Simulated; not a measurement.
Start from `BC([SiH3])Cl` and change one atom or group to get `B[CH](Cl)[GaH][OH]`.

PBE0-D4/def2-TZVP geometries, multiplicity 1. Each molecule was computed in one conformer, which needn't be the lowest. `B[CH](Cl)[GaH][OH]` holds a close contact that its SMILES doesn't draw: Cl···B 2.10 Å.

Scalar relativity is left out up to krypton.

| property | `BC([SiH3])Cl` |
| --- | --- |
| size of the dipole moment (PBE/def2-TZVPP) / D | 1.44 |
| HOMO–LUMO gap (PBE0/def2-TZVPP) / eV | 6.24 |
| LUMO energy (PBE/def2-TZVPP) / eV | -2.76 |
| HOMO–LUMO gap (ωB97M-V/def2-TZVPP) / eV | 10.39 |
| HOMO energy (PBE0/def2-TZVPP) / eV | -8.04 |
| LUMO energy (ωB97M-V/def2-TZVPP) / eV | 0.12 |

Task: Give the same properties after the change, and the shifts. (Best estimate.)

Result: the program gave:
```json
{"property": "size of the dipole moment (PBE/def2-TZVPP) / D", "`B[CH](Cl)[GaH][OH]`": "1.60", "shift": "0.16"}
{"property": "HOMO–LUMO gap (PBE0/def2-TZVPP) / eV", "`B[CH](Cl)[GaH][OH]`": "6.82", "shift": "0.58"}
{"property": "LUMO energy (PBE/def2-TZVPP) / eV", "`B[CH](Cl)[GaH][OH]`": "-2.13", "shift": "0.63"}
{"property": "HOMO–LUMO gap (ωB97M-V/def2-TZVPP) / eV", "`B[CH](Cl)[GaH][OH]`": "10.78", "shift": "0.39"}
{"property": "HOMO energy (PBE0/def2-TZVPP) / eV", "`B[CH](Cl)[GaH][OH]`": "-8.06", "shift": "-0.02"}
{"property": "LUMO energy (ωB97M-V/def2-TZVPP) / eV", "`B[CH](Cl)[GaH][OH]`": "0.51", "shift": "0.39"}
```

Dipoles are sizes alone; their direction can turn.

Positive LUMOs are unbound, so they and the gaps depend on the basis.

Wall times of runs on species here (10 atoms): PBE0-D4/def2-TZVPP single point (2 runs), 3.2 to 7.5 s each; B97M-V/def2-TZVPP single point (2 runs), 9 to 19 s each; wB97M-V/def2-TZVPP single point (2 runs), 12 to 25 s each; PBE0-D4/def2-TZVP relaxation (2 runs), 37 to 69 s each; PBE0-D4/def2-TZVP vibrational analysis (2 runs), 2.3 to 4.4 min each. They ran on 2 to 4 threads of Arm Neoverse V2 or Intel Xeon Platinum 8259CL. The hosts were shared, and the program was a development build.
